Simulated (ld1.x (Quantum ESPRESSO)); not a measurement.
# Building the PAW potential for gold (Au) (PBEsol, scalar-relativistic).

ld1.x (Quantum ESPRESSO) 7.5 was run on this input:

```
&input
   title='Au', zed=79., rel=1, dft='PBESOL', iswitch=3,
   config='[Xe] 4f14 5d10 6s1 6p0',
   nld=3, rlderiv=2.30, eminld=-10.0, emaxld=5.0, deld=0.04
 /
 &inputp
   pseudotype=3, lpaw=.true., tm=.true., lloc=-2, rcloc=1.35,
   nlcc=.true., new_core_ps=.true., rcore=1.55,
   which_augfun='BG', rmatch_augfun=1.05,
   file_pseudopw='Au.UPF', file_wfcaegen='ae.wfc', file_wfcncgen='nc.wfc', file_beta='beta', file_chi='chi', file_wfcusgen='us.wfc'
 /
6
5S  1  0   2.00   0.00  1.45  1.85  0.0
6S  2  0   1.00   0.00  1.45  1.85  0.0
5P  2  1   6.00   0.00  1.60  2.10  0.0
6P  3  1   0.00   0.00  1.60  2.10  0.0
5D  3  2  10.00   0.00  1.25  1.65  0.0
5D  3  2   0.00   1.60  1.25  1.65  0.0
 &test
   configts(1)='5s2 5p6 5d10 6s1 6p0'
 /
```

Command:

```bash
ld1.x < Au.in > Au.out
```

Resulting log (shortened: banner, matrices, multipoles, cross overlaps and the repeated all-electron block are left out):

```
Program LD1 v.7.5
     --------------------------- All-electron run ----------------------------

     Au
     scalar relativistic calculation

     atomic number is 79.00
     dft =PBESOL   lsd =0 sic =0 latt =0  beta=0.20 tr2=1.0E-14
     Exchange-correlation= PBESOL
                           (   1   4  10   8   0   0   0)
     mesh =1279 r(mesh) = 100.03820 a.u. xmin = -7.00 dx = 0.01250
     1 Ry =  13.60569312 eV, c = 137.03599908

     n l     nl                  e(Ry)          e(Ha)          e(eV)
     1 0     1S 1( 2.00)     -5935.7576     -2967.8788    -80760.0967
     2 0     2S 1( 2.00)     -1047.3077      -523.6538    -14249.3469
     2 1     2P 1( 6.00)      -905.3791      -452.6896    -12318.3104
     3 0     3S 1( 2.00)      -247.1762      -123.5881     -3363.0041
     3 1     3P 1( 6.00)      -206.0203      -103.0101     -2803.0489
     4 0     4S 1( 2.00)       -53.6236       -26.8118      -729.5858
     4 1     4P 1( 6.00)       -40.1299       -20.0650      -545.9954
     3 2     3D 1(10.00)      -162.0761       -81.0381     -2205.1580
     5 0     5S 1( 2.00)        -7.9699        -3.9850      -108.4366
     5 1     5P 1( 6.00)        -4.3955        -2.1978       -59.8042
     4 2     4D 1(10.00)       -23.9421       -11.9710      -325.7487
     4 3     4F 1(14.00)        -5.9675        -2.9838       -81.1921
     5 2     5D 1(10.00)        -0.5072        -0.2536        -6.9013
     6 0     6S 1( 1.00)        -0.4263        -0.2131        -5.7999
     6 1     6P 1( 0.00)        -0.0516        -0.0258        -0.7020

     final scf error:  5.2E-15 reached in  36 iterations

     Etot =  -38013.230814 Ry,  -19006.615407 Ha, -517196.353070 eV

     Ekin =   42540.318734 Ry,   21270.159367 Ha,  578790.522046 eV
     Encl =  -94610.850843 Ry,  -47305.425422 Ha,-1287246.202682 eV
     Eh   =   14771.373626 Ry,    7385.686813 Ha,  200974.776560 eV
     Exc  =    -714.072330 Ry,    -357.036165 Ha,   -9715.448995 eV

     normalization and overlap integrals

     s(1S/1S) =  1.000000  <r> =   0.0169  <r2> =    0.0004  r(max) =   0.0104
     s(2S/2S) =  1.000000  <r> =   0.0711  <r2> =    0.0060  r(max) =   0.0604
     s(2P/2P) =  1.000000  <r> =   0.0643  <r2> =    0.0050  r(max) =   0.0501
     s(3S/3S) =  1.000000  <r> =   0.1839  <r2> =    0.0387  r(max) =   0.1704
     s(3P/3P) =  1.000000  <r> =   0.1852  <r2> =    0.0398  r(max) =   0.1683
     s(4S/4S) =  1.000000  <r> =   0.4071  <r2> =    0.1870  r(max) =   0.3841
     s(4P/4P) =  1.000000  <r> =   0.4337  <r2> =    0.2138  r(max) =   0.4038
     s(3D/3D) =  1.000000  <r> =   0.1677  <r2> =    0.0329  r(max) =   0.1378
     s(5S/5S) =  1.000000  <r> =   0.9266  <r2> =    0.9637  r(max) =   0.8441
     s(5P/5P) =  1.000000  <r> =   1.0729  <r2> =    1.3036  r(max) =   0.9565
     s(4D/4D) =  1.000000  <r> =   0.4585  <r2> =    0.2429  r(max) =   0.4088
     s(4F/4F) =  1.000000  <r> =   0.4987  <r2> =    0.3016  r(max) =   0.3746
     s(5D/5D) =  1.000000  <r> =   1.6192  <r2> =    3.1812  r(max) =   1.2129
     s(6S/6S) =  1.000000  <r> =   2.8452  <r2> =    9.3488  r(max) =   2.3234
     s(6P/6P) =  1.000000  <r> =   5.0741  <r2> =   31.6865  r(max) =   3.5539

     ------------------------ End of All-electron run ------------------------

     --------------------- Generating PAW atomic setup --------------------

      Generating local potential from pseudized AE potential:
      Matching radius rcloc =   1.3500
      Enforcing V''(0)=0 (lloc=-2)

      Local pseudo, rcloc= 1.357 Estimated cut-off energy=    17.52 Ry

      Computing core charge for nlcc:

       r > 1.56 : true rho core
      Core charge pseudized with two Bessel functions
      Integrated core pseudo-charge :   1.29
      Wfc-us  5S rcutus= 1.832  Estimated cut-off energy=    17.46 Ry
      Wfc-us  6S rcutus= 1.832  Estimated cut-off energy=    35.38 Ry
      Wfc-us  5P rcutus= 2.076  Estimated cut-off energy=    20.66 Ry
      Wfc-us  6P rcutus= 2.076  Estimated cut-off energy=    38.48 Ry
      Wfc-us  5D rcutus= 1.658  Estimated cut-off energy=    41.81 Ry
      Wfc-us  5D rcutus= 1.658  Estimated cut-off energy=    53.14 Ry

     Required augmentation: BG   radius:    1.050000
     Message from routine us2paw:
     WARNING: using Bloechl style augmentation functions is not a good idea, as analytical overlap are not implemented in pwscf: use BESSEL or GAUSS instead.
     Message from routine us2paw:
     WARNING: using Bloechl style augmentation functions is not a good idea, as analytical overlap are not implemented in pwscf: use BESSEL or GAUSS instead.
     Message from routine us2paw:
     WARNING: using Bloechl style augmentation functions is not a good idea, as analytical overlap are not implemented in pwscf: use BESSEL or GAUSS instead.
     Message from routine us2paw:
     WARNING: using Bloechl style augmentation functions is not a good idea, as analytical overlap are not implemented in pwscf: use BESSEL or GAUSS instead.
     [... 1 repeated lines left out ...]
     WARNING: using Bloechl style augmentation functions is not a good idea, as analytical overlap are not implemented in pwscf: use BESSEL or GAUSS instead.
     [... 1 repeated lines left out ...]
     WARNING: using Bloechl style augmentation functions is not a good idea, as analytical overlap are not implemented in pwscf: use BESSEL or GAUSS instead.
     [... 1 repeated lines left out ...]
     WARNING: using Bloechl style augmentation functions is not a good idea, as analytical overlap are not implemented in pwscf: use BESSEL or GAUSS instead.
     [... 1 repeated lines left out ...]
     WARNING: using Bloechl style augmentation functions is not a good idea, as analytical overlap are not implemented in pwscf: use BESSEL or GAUSS instead.
     [... 1 repeated lines left out ...]
     WARNING: using Bloechl style augmentation functions is not a good idea, as analytical overlap are not implemented in pwscf: use BESSEL or GAUSS instead.
     [... 1 repeated lines left out ...]
     WARNING: using Bloechl style augmentation functions is not a good idea, as analytical overlap are not implemented in pwscf: use BESSEL or GAUSS instead.
     [... 1 repeated lines left out ...]
     WARNING: using Bloechl style augmentation functions is not a good idea, as analytical overlap are not implemented in pwscf: use BESSEL or GAUSS instead.
     [... 1 repeated lines left out ...]
     WARNING: using Bloechl style augmentation functions is not a good idea, as analytical overlap are not implemented in pwscf: use BESSEL or GAUSS instead.
     [... 1 repeated lines left out ...]
     WARNING: using Bloechl style augmentation functions is not a good idea, as analytical overlap are not implemented in pwscf: use BESSEL or GAUSS instead.
     [... 1 repeated lines left out ...]
     WARNING: using Bloechl style augmentation functions is not a good idea, as analytical overlap are not implemented in pwscf: use BESSEL or GAUSS instead.
     [... 1 repeated lines left out ...]
     WARNING: using Bloechl style augmentation functions is not a good idea, as analytical overlap are not implemented in pwscf: use BESSEL or GAUSS instead.
     [... 1 repeated lines left out ...]
     WARNING: using Bloechl style augmentation functions is not a good idea, as analytical overlap are not implemented in pwscf: use BESSEL or GAUSS instead.
     [... 1 repeated lines left out ...]
     WARNING: using Bloechl style augmentation functions is not a good idea, as analytical overlap are not implemented in pwscf: use BESSEL or GAUSS instead.
     [... 1 repeated lines left out ...]
     WARNING: using Bloechl style augmentation functions is not a good idea, as analytical overlap are not implemented in pwscf: use BESSEL or GAUSS instead.
     [... 1 repeated lines left out ...]
     WARNING: using Bloechl style augmentation functions is not a good idea, as analytical overlap are not implemented in pwscf: use BESSEL or GAUSS instead.
     [... 1 repeated lines left out ...]
     WARNING: using Bloechl style augmentation functions is not a good idea, as analytical overlap are not implemented in pwscf: use BESSEL or GAUSS instead.
     [... 1 repeated lines left out ...]
     WARNING: using Bloechl style augmentation functions is not a good idea, as analytical overlap are not implemented in pwscf: use BESSEL or GAUSS instead.
     [... 1 repeated lines left out ...]
     WARNING: using Bloechl style augmentation functions is not a good idea, as analytical overlap are not implemented in pwscf: use BESSEL or GAUSS instead.
     [... 1 repeated lines left out ...]
     WARNING: using Bloechl style augmentation functions is not a good idea, as analytical overlap are not implemented in pwscf: use BESSEL or GAUSS instead.
     [... 1 repeated lines left out ...]
     WARNING: using Bloechl style augmentation functions is not a good idea, as analytical overlap are not implemented in pwscf: use BESSEL or GAUSS instead.
     [... 1 repeated lines left out ...]
     WARNING: using Bloechl style augmentation functions is not a good idea, as analytical overlap are not implemented in pwscf: use BESSEL or GAUSS instead.
     Gaussians generated with zeta:    27.437642

     Estimated PAW energy = -951.937940 Ryd

     ------------------- End of pseudopotential generation -------------------

     Computing logarithmic derivative in   2.30902
     Computing logarithmic derivative in   2.30902
     Computing the partial wave expansion
     R is outside the sphere for l=    0 j= 0.00
     R is outside the sphere for l=    0 j= 0.00
     R is outside the sphere for l=    1 j= 0.00
     R is outside the sphere for l=    1 j= 0.00
     R is outside the sphere for l=    2 j= 0.00
     R is outside the sphere for l=    2 j= 0.00

     ---------------------- Testing the pseudopotential ----------------------

     Au
     scalar relativistic calculation

     atomic number is 79.00   valence charge is 19.00
     dft = SLA  PW   PSX  PSC   lsd =0 sic =0 latt =0  beta=0.20 tr2=1.0E-14
     mesh =1279 r(mesh) = 100.03820 xmin = -7.00 dx = 0.01250

     n l     nl             e AE (Ry)        e PS (Ry)    De AE-PS (Ry)
     1 0     5S   1( 2.00)       -7.96994       -7.96992       -0.00002
     2 1     5P   1( 6.00)       -4.39553       -4.39551       -0.00001
     3 2     5D   1(10.00)       -0.50724       -0.50723       -0.00001
     2 0     6S   1( 1.00)       -0.42628       -0.42628        0.00000
     3 1     6P   1( 0.00)       -0.05160       -0.05160       -0.00000

     eps = 7.1E-15  iter = 17

     Etot =  -38013.230814 Ry,  -19006.615407 Ha, -517196.353070 eV
     Etotps =  -951.937970 Ry,    -475.968985 Ha,  -12951.775891 eV

     Ekin =     461.838646 Ry,     230.919323 Ha,    6283.634890 eV
     Encl =    -933.396195 Ry,    -466.698098 Ha,  -12699.502194 eV
     Ehrt =     233.692093 Ry,     116.846046 Ha,    3179.542899 eV
     Ecxc =    -714.072514 Ry,    -357.036257 Ha,   -9715.451487 eV
     (Ecc =      -1.227741 Ry,      -0.613871 Ha,     -16.704267 eV)

     ---------------------- End of pseudopotential test ----------------------
```

The ghost test of this file was not conclusive. Its overlap operator is not positive definite in a basis up to 400 Ry (lowest eigenvalue p -0.28), so the file is unfit for use: the generalised eigenproblem breaks down once the basis is large enough, and its test numbers describe a broken file.

Generation and configuration tests took about 1.7 s on one core of a shared server CPU.
